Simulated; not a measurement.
A set of 12 reactions (group exchange), with CCSD(T)/CBS values in kJ/mol:

```json
{"reaction": "`B[O][AlH][OH]` + `N#COCF` → `BOC#N` + `[OH][AlH][O]CF`", "ΔE": "3.6"}
{"reaction": "`C[O][GaH][CH3]` + `[NH2][ZnH]` → `[CH3][Zn][NH2]` + `C[O][GaH2]`", "ΔE": "9.1"}
{"reaction": "`CCCBN` + `C=C[SiH3]` → `C=C([SiH3])BN` + `CCC`", "ΔE": "-27.9"}
{"reaction": "`[OH][AlH][CH2]S` + `[SiH3][SeH]` → `[OH][AlH][SiH2][SeH]` + CH₃SH", "ΔE": "-8.0"}
{"reaction": "`[SiH3]O[SiH3]` + `O[SiH](O)F` → `O[Si](O)(F)[SiH3]` + `O[SiH3]`", "ΔE": "115.7"}
{"reaction": "`OBC#CO` + `C[N](C)[GeH3]` → `O[BH][GeH3]` + `CN(C)C#CO`", "ΔE": "127.3"}
{"reaction": "`CCC(=O)CC` + `[BH2][AlH][CH3]` → `[BH2][Al]([CH3])[CH2]C` + `CCC=O`", "ΔE": "10.0"}
{"reaction": "`[F][GeH]([AlH2])[SiH3]` + `C[SiH2]N[SiH3]` → `C[SiH]([AlH2])N[SiH3]` + `[F][GeH2][SiH3]`", "ΔE": "22.1"}
{"reaction": "`[SnH3][C]1=[CH][AlH]1` + `N/C=C\\F` → `N/C=[CH]/[SnH3]` + `F[C]1=[CH][AlH]1`", "ΔE": "-12.3"}
{"reaction": "`NB(O)Cl` + CH₄ → `CB(N)Cl` + H₂O", "ΔE": "109.5"}
{"reaction": "`C=CB[SiH2][SiH3]` + `COCF` → `COB[SiH2][SiH3]` + `C=CCF`", "ΔE": "-128.5"}
{"reaction": "`[CH3][Al]([OH])[SeH]` + `F[SiH](F)F` → `F[Si](F)(F)[SeH]` + `[CH3][AlH][OH]`", "ΔE": "75.7"}
```

Computed with an electronic-structure code on PBE0-D4/def2-TZVP structures; ΔE is electronic, products minus reactants. CCSD(T)/CBS adds triple-zeta CCSD(T) − MP2 to the extrapolated MP2 energy (def2 sets, frozen cores). This one scheme is used for every species. Double bonds are as drawn, so ΔE can hold a change between cis and trans. DFT in def2-TZVPP. B3LYP here is the variant with VWN-RPA as its local correlation; programs differ in this. def2 core potentials past Kr. For Ga, Ge, Se, Sn outer-core shells are correlated without core-valence functions, which leaves a few kJ/mol of doubt a bond. Scalar relativity is left out up to krypton. Each species was taken in one conformer, which may not be the lowest. Close contacts that the SMILES don't draw, and that count in the energies: H···Al 2.00 Å in `C[SiH]([AlH2])N[SiH3]`.

(1) Give the mean, mean absolute and largest difference (level minus CCSD(T)/CBS, kJ/mol) for: PBE-D4, r2SCAN-D4, PBE0-D4, B3LYP-D4, ωB97X-V, ωB97M-V, HF/def2-TZVPP, CCSD/def2-TZVPP, CCSD(T)/def2-TZVPP, HF/def2-QZVPP, SCS-MP2/def2-QZVPP, HF/CBS(def2), MP2/CBS(def2), CCSD/CBS(def2). (Estimate.)

The largest T1 diagnostic in the set is 0.016, for `[NH2][ZnH]` (customary mark 0.02).

CCSD(T)/CBS is a level of theory with its own doubt, and the functionals carry their triple-zeta basis error, so these figures describe this set and don't rank the functionals.

Results:

(1) Computed: 
```tsv
level	mean	mean absolute	largest
PBE-D4	-7.2	8.4	-30.7
r2SCAN-D4	-1.3	4.2	9.3
PBE0-D4	-4.7	6.3	-19.6
B3LYP-D4	-0.7	3.0	8.6
ωB97X-V	-1.3	3.8	-10.2
ωB97M-V	0.0	2.8	6.2
HF/def2-TZVPP	8.6	8.6	29.6
CCSD/def2-TZVPP	1.6	1.8	5.1
CCSD(T)/def2-TZVPP	0.7	1.1	3.8
HF/def2-QZVPP	8.7	8.7	32.4
SCS-MP2/def2-QZVPP	2.9	3.7	13.9
HF/CBS(def2)	8.7	8.7	32.8
MP2/CBS(def2)	1.4	3.0	8.2
CCSD/CBS(def2)	0.9	1.4	4.3
```

Wall-clock times of runs on species here (3 to 16 atoms): PBE-D4/def2-TZVPP single point (48 runs), 0.25 to 3.9 s each on 2 to 4 threads, plus one NVIDIA H100 GPU for 2 of the runs; B3LYP-D4/def2-TZVPP single point (48 runs), 0.25 to 7.5 s each on 2 to 4 threads, plus one NVIDIA H100 GPU for 2 of the runs; wB97X-V/def2-TZVPP single point (48 runs), 0.5 to 14 s each on 2 to 4 threads, plus one NVIDIA H100 GPU for 2 of the runs; wB97M-V/def2-TZVPP single point (48 runs), 0.55 to 19 s each on 2 to 4 threads, plus one NVIDIA H100 GPU for 2 of the runs; PBE0-D4/def2-TZVP relaxation (48 runs), 0.8 s to 1.9 min each on 2 to 4 threads, plus one NVIDIA H100 GPU for 2 of the runs; PBE0-D4/def2-TZVP vibrational analysis (39 runs), 0.8 s to 3.4 min each on 2 to 4 threads, plus one NVIDIA H100 GPU for one of the runs. They ran on various AMD EPYC, Arm Neoverse and Intel Xeon processors (where recorded). Some hosts and some GPUs were shared, so the times are rough. The program was a development build.
